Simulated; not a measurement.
The numbers below are computed, except where a source is named.
Neutral bismuth, configuration [Hg] 6p1 5f2 (not the ground configuration).

Level of theory: scalar-relativistic Kohn-Sham, exchange-only LDA, spin-polarised, spherical densities, finite nucleus; open shells are filled with parallel spins first (spin-orbit coupling, left out, can overturn this in heavy ions); Fermi nuclear charge, rms radius 5.5211 fm (a radial shooting solver on a logarithmic mesh with Libxc functionals).

Energy parts (eV):
total: -585140.55
kinetic: 663206.51
electron-nucleus: -1461952.13
Hartree: 223781.39
exchange: -10176.32

Orbitals (lengths in bohr, moments of r in powers of bohr; <r^-3> diverges for s and p1/2):
orbital  occ.  eigenvalue (eV)    <r^-3>       <r^4>      <r^2>
1s up       1        -90555.00         -   3.337e-07  0.0003468
1s down     1        -90554.99         -   3.337e-07  0.0003468
2s up       1        -16280.66         -  0.00004790   0.005251
2s down     1        -16280.66         -  0.00004790   0.005251
2p up       3        -13940.28     31000  0.00004001   0.004488
2p down     3        -13940.27     31000  0.00004001   0.004488
3s up       1        -3936.795         -    0.001716    0.03375
3s down     1        -3936.786         -    0.001716    0.03375
3p up       3        -3267.815      7223    0.001923    0.03505
3p down     3        -3267.805      7223    0.001923    0.03505
3d up       5        -2592.967     871.0    0.001475    0.02903
3d down     5        -2592.959     871.0    0.001475    0.02903
4s up       1        -910.0320         -     0.03719     0.1607
4s down     1        -910.0176         -     0.03718     0.1607
4p up       3        -690.6756      1791     0.05007     0.1844
4p down     3        -690.6597      1791     0.05007     0.1844
4d up       5        -439.3585     191.5     0.06673     0.2062
4d down     5        -439.3409     191.5     0.06673     0.2062
5s up       1        -167.5130         -      0.8562     0.7726
5s down     1        -167.4734         -      0.8554     0.7724
4f up       7        -162.4286     39.36      0.1042     0.2324
4f down     7        -162.4090     39.36      0.1042     0.2323
5p up       3        -105.6212     345.9       1.520      1.013
5p down     3        -105.5682     346.2       1.514      1.012
5d up       5         -36.8767     24.41       5.174      1.758
5d down     5         -36.6845     24.62       4.999      1.736
6s up       1         -23.8856         -       35.83      4.908
6s down     1         -22.9514         -       33.88      4.782
6p up       1         -12.7282     35.60       101.1      8.103
6p down     0         -11.4168     37.76       93.57      7.815
5f up       2          -0.4374  0.008909       25840      123.2

The highest occupied level is 5f up at -0.437 eV. The configuration is held as typed, so some empty levels lie below it. The density falls to 0.001 e/bohr^3 at r = 4.15 bohr. Summed over all electrons, <r^2> = 296.6 bohr^2, which gives a Langevin (diamagnetic) susceptibility term of -235 x 10^-6 cm^3/mol. The electron density at the nucleus is 3.2e+06 e/bohr^3 (large components only).

Time and hardware: the calculation behind this needed 0.32 s of wall time on one thread (processor not recorded).
